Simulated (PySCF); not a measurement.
**C7H13FO: full NMR table**

* Formula: C7H13FO
* SMILES: CC(C)(C)CCC(=O)F
* Point group of the computed structure: C1
* Degrees of unsaturation: 1
* Carbon signals: 5
* Proton signals: 3

Bonds (- single, = double, # triple, : aromatic): C1-C2, C2-C3, C2-C4, C2-C5, C5-C6, C6-C7, C7=O8, C7-F9. C1 carries H10, H11, H12; C3 carries H13, H14, H15; C4 carries H16, H17, H18; C5 carries H19, H20; C6 carries H21, H22.

Method: geometry: PBE0-D3(BJ)/def2-SVP, GIAO KT2/pcSseg-1 shieldings, in PySCF 2.14 (no relativistic terms, single conformer, no solvent, fast rotation and ring inversion assumed for equivalent nuclei).

References, each an isolated molecule treated in the same way: TMS for $^{1}$H (σref 31.18) and $^{13}$C (σref 183.22); $^{19}$F (σref 138.57) against CFCl3; $^{17}$O (σref 330.66) against H2O.

```tsv
carbon	δC, type	δH (multiplicity)	HMBC from (2–3 bonds)	span of the C tensor (ppm)
C1/C3/C4	30.1, CH3	0.91 (s)	H19/H20, H10/H11/H12/H13/H14/H15/H16/H17/H18	50
C2	33.4, C	–	H21/H22, H19/H20, H10/H11/H12/H13/H14/H15/H16/H17/H18	12
C5	38.5, CH2	1.55 (t)	H21/H22, H10/H11/H12/H13/H14/H15/H16/H17/H18	35
C6	28.6, CH2	2.35 (m)	H19/H20	39
C7	163.4, C	–	H21/H22, H19/H20	187
```

Other nuclei:
```json
{"atoms": "F9", "nucleus": "$^{19}$F", "environment": "fluorine bonded to C", "δ (ppm)": "26.5", "σ (ppm)": "112.1"}
{"atoms": "O8", "nucleus": "$^{17}$O", "environment": "carbonyl oxygen", "δ (ppm)": "414.9", "σ (ppm)": "-84.3"}
```

Carbon types of the structure: 2 × C, 2 × CH2, 3 × CH3, which accounts for all hydrogens. δC 163.4: carbonyl carbon. δC 38.5: sp3 CH2; aliphatic region, no heteroatom directly attached. δC 30.1: methyl carbon; a saturated carbon with 1 carbon neighbour and no heteroatom attached. δH 2.35: hydrogen on an sp3 CH2 α to a carbonyl; α to C=O. δH 0.91: hydrogen on a methyl carbon; far from electronegative atoms and π systems.

Splittings by $^{19}$F in the carbon and heteronuclear signals aren't shown, as no couplings were computed. Shifts are as computed. Against solution values, carbons near 30 ppm lie about +2 ppm off and those near 130 ppm about -5 ppm. Of 1309 compounds with measured shifts, 239 miss one by over three times the rms of a fit or turn the order of signals round; such compounds aren't used in these exercises. Unscaled 19F shifts against computed CFCl3 carry errors that often reach 10 to 50 ppm. Unscaled 17O shifts of doubly bonded oxygen tend to come out too high, by tens of ppm or more. Experimental scales use liquid or dissolved standards, which lie at an offset from isolated H2O (liquid H2O: subtract about 36 ppm). No couplings were computed; multiplicities are counted from neighbouring protons, with m where these are inequivalent, close in shift, in a saturated or five-membered ring or joined by F or P, and br s for small geminal =CH2 splittings.

Cost: the KT2/pcSseg-1 NMR shielding run behind this (22 atoms in its input) took 49 s of wall time on one thread of Arm Neoverse V2, with a peak memory of 0.77 GiB. The host was shared, so the time is rough.
